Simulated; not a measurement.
Program: an electronic-structure code. Geometries: PBE0-D4/def2-TZVP. ΔE: electronic, gas phase. CBS: MP2 limit from def2 TZ/QZ plus the TZ coupled-cluster correction, frozen cores. This one scheme is used for every species. Functionals use def2-TZVPP. For Se outer-core shells are correlated without core-valence functions, which leaves a few kJ/mol of doubt a bond. Scalar relativity is left out up to krypton. One conformer a species, not always the lowest.

Reaction (ligand exchange at the Si–N bond): `N[Si]1(F)CO1` + H₂Se → `F[Si]1([SeH])CO1` + NH₃

`N[Si]1(F)CO1`:

Cartesian coordinates in Å:
```
N 1.660 0.133 0.143
Si 0.050 0.423 -0.222
F 0.057 1.537 -1.350
C -1.391 -0.611 -0.005
O -1.040 0.501 0.980
H 1.952 -0.423 0.927
H 2.415 0.442 -0.442
H -2.336 -0.415 -0.508
H -1.367 -1.587 0.476
```

H₂Se:

```xyz
3

Se    0.033    0.638   -0.245
H     0.668   -0.066    0.874
H    -0.701   -0.572   -0.629
```

`F[Si]1([SeH])CO1`:

Cartesian coordinates in Å:
```
F 1.910 0.012 0.341
Si 0.346 0.205 0.180
Se -0.070 2.337 -0.352
C -0.727 -1.209 -0.047
O -0.659 -0.467 1.272
H 1.269 2.494 -0.936
H -0.357 -2.228 0.044
H -1.712 -1.144 -0.501
```

NH₃:

Cartesian coordinates in Å:
```
N -0.207 0.143 -0.126
H -0.279 0.188 0.883
H -0.219 -0.836 -0.381
H 0.705 0.505 -0.375
```

CCSD(T)/CBS gives +2.2 kcal/mol.

(1) Another level gave +2.9 kcal/mol. Which?
A. HF/def2-TZVPP
B. PBE/def2-TZVPP
C. CCSD(T)/def2-TZVPP
D. PBE0/def2-TZVPP

Largest T1 diagnostic among the species: 0.012.

## Answers

(1) C. CCSD(T)/def2-TZVPP 2.9, PBE0 1.5, HF/def2-TZVPP 7.0, PBE 0.1 kcal/mol.

In def2-TZVPP, CCSD(T) changes the Hartree–Fock value by −4.0 kcal/mol (the triples alone add −0.9 kcal/mol) and MP2 changes it by −5.0 kcal/mol. The D4 term adds −0.8 kcal/mol with B3LYP and −0.4 kcal/mol with PBE0; it sums over pairs of atoms, weighted by their polarisabilities, and B3LYP, whose exchange is more repulsive, gets the larger term.

B3LYP here is the variant with VWN-RPA as its local correlation; programs differ in this.

CCSD(T)/CBS has its own doubt, a few kJ/mol and more with outer-core shells, so smaller differences from it don't rank the levels.

Wall times of runs on species here (3 to 9 atoms): PBE0-D4/def2-TZVPP single point (4 runs), 0.46 to 3.4 s each on 2 to 4 threads; PBE0-D4/def2-TZVP vibrational analysis (3 runs), 4.5 to 89 s each on 2 threads; PBE0-D4/def2-TZVP relaxation (4 runs), 2.4 to 50 s each on 2 to 4 threads; CCSD(T)/def2-TZVPP single point (4 runs), 1.4 s to 3 min each on 2 to 4 threads. They ran on various AMD EPYC, Arm Neoverse and Intel Xeon processors. The hosts were shared, and the program was a development build.
